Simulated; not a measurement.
All-electron atom: the silver ion Ag+ in [Ar] 3d10 4s1.5 4p6 4d10 5d0.5 (fractional occupations, a model configuration). All-electron calculation, scalar-relativistic Kohn-Sham, Wu-Cohen GGA, spin-polarised, spherical densities, finite nucleus; open shells are filled with parallel spins first (spin-orbit coupling, left out, can overturn this in heavy ions); Fermi nuclear charge, rms radius 4.5454 fm. Program: a radial shooting solver on a logarithmic mesh with Libxc functionals.

Radial electron density D(r) = 4 pi r^2 rho(r):

| r (bohr) | D(r) (e/bohr) | spin D(r) |
|---|---|---|
| 0.003213 | 9.051 | 0.00791 |
| 0.00374 | 11.46 | 0.00996 |
| 0.004389 | 14.56 | 0.0126 |
| 0.005151 | 18.30 | 0.0157 |
| 0.005997 | 22.49 | 0.0191 |
| 0.007037 | 27.55 | 0.0230 |
| 0.008192 | 32.90 | 0.0269 |
| 0.009614 | 38.91 | 0.0310 |
| 0.01128 | 44.99 | 0.0344 |
| 0.01313 | 50.44 | 0.0366 |
| 0.01541 | 55.30 | 0.0369 |
| 0.01809 | 58.68 | 0.0346 |
| 0.02106 | 60.11 | 0.0296 |
| 0.02471 | 59.58 | 0.0215 |
| 0.029 | 57.32 | 0.0120 |
| 0.03376 | 54.44 | 0.00411 |
| 0.03961 | 52.08 | 0.00106 |
| 0.04649 | 52.01 | 0.00781 |
| 0.05412 | 55.09 | 0.0258 |
| 0.06351 | 61.46 | 0.0551 |
| 0.07453 | 69.16 | 0.0861 |
| 0.08676 | 74.74 | 0.104 |
| 0.1018 | 75.72 | 0.0962 |
| 0.1195 | 70.56 | 0.0612 |
| 0.1391 | 61.96 | 0.0224 |
| 0.1632 | 53.74 | 0.0137 |
| 0.19 | 50.97 | 0.0638 |
| 0.223 | 54.26 | 0.165 |
| 0.2617 | 59.64 | 0.245 |
| 0.3047 | 60.51 | 0.229 |
| 0.3575 | 53.10 | 0.112 |
| 0.4195 | 39.29 | 0.00340 |
| 0.4884 | 26.24 | 0.0483 |
| 0.5732 | 18.10 | 0.297 |
| 0.6726 | 16.58 | 0.626 |
| 0.783 | 18.05 | 0.816 |
| 0.9189 | 18.58 | 0.769 |
| 1.078 | 16.38 | 0.535 |
| 1.255 | 12.55 | 0.286 |
| 1.473 | 8.309 | 0.100 |
| 1.729 | 4.923 | 0.0105 |
| 2.013 | 2.731 | -0.0144 |
| 2.362 | 1.328 | -0.0101 |
| 2.772 | 0.5801 | 0.00597 |
| 3.227 | 0.2486 | 0.0242 |
| 3.786 | 0.1144 | 0.0445 |
| 4.408 | 0.08371 | 0.0650 |
| 5.173 | 0.09008 | 0.0864 |
| 6.07 | 0.09521 | 0.0947 |
| 7.067 | 0.08324 | 0.0832 |
| 8.293 | 0.05485 | 0.0549 |
| 9.732 | 0.02799 | 0.0280 |
| 11.33 | 0.01172 | 0.0117 |
| 13.3 | 0.003392 | 0.00339 |
| 15.6 | 0.0006518 | 0.000652 |

D(r) has 5 maxima, at r = 0.0219, 0.0963, 0.288, 0.876, 5.93 bohr, and minima at 0.0433, 0.189, 0.651, 4.52 bohr, inside which lie 2.01, 11.17, 29.07, 45.58 electrons.

Run time: the run behind this took 0.22 s of wall time on one thread (processor not recorded).
